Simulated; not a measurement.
Results of a calculation; reference values are marked as such.
All-electron atom: Mg4+ in [He] 2s2 2p4 (the NIST ground configuration).

Code: a radial shooting solver on a logarithmic mesh with Libxc functionals. Model: Dirac Kohn-Sham, PBE, spin-unpolarised, spherical densities, finite nucleus; open shells fill j = l - 1/2 first; Fermi nuclear charge, rms radius 3.057 fm.

Energy parts (Ry):
| part | energy |
|---|---|
| total | -384.66924 |
| kinetic | 385.49575 |
| electron-nucleus | -873.64789 |
| Hartree | 131.38377 |
| exchange-correlation | -27.90088 |

Orbitals (lengths in bohr, moments of r in powers of bohr):
[
 {"orbital": "1s1/2", "occ.": "2", "eigenvalue (Ry)": "-99.88249", "<r^4>": "0.001364", "<1/r>": "11.64", "<r>": "0.1305"},
 {"orbital": "2s1/2", "occ.": "2", "eigenvalue (Ry)": "-11.81268", "<r^4>": "0.4492", "<1/r>": "2.254", "<r>": "0.6488"},
 {"orbital": "2p1/2", "occ.": "2", "eigenvalue (Ry)": "-9.48446", "<r^4>": "0.4395", "<1/r>": "2.159", "<r>": "0.6050"},
 {"orbital": "2p3/2", "occ.": "2", "eigenvalue (Ry)": "-9.45808", "<r^4>": "0.4436", "<1/r>": "2.151", "<r>": "0.6066"}
]

The highest occupied level is 2p3/2 at -128.68 eV. For comparison, the ionisation energy in NIST's Atomic Spectra Database is 141.33 eV (semi-empirical). In exact Kohn-Sham theory the highest level is minus the ionisation energy, but local and semilocal functionals leave it too shallow, through self-interaction and a potential that decays too fast; potentials with the right tail come closer. The density falls to 0.001 e/bohr^3 at r = 1.90 bohr. The electron density at the nucleus is 1170 e/bohr^3.

Beside tabulated values, note that spin-unpolarised runs miss the spin-polarisation part of the exchange energy of open shells.

The run behind this took 0.05 s (wall time) on one thread (processor not recorded).
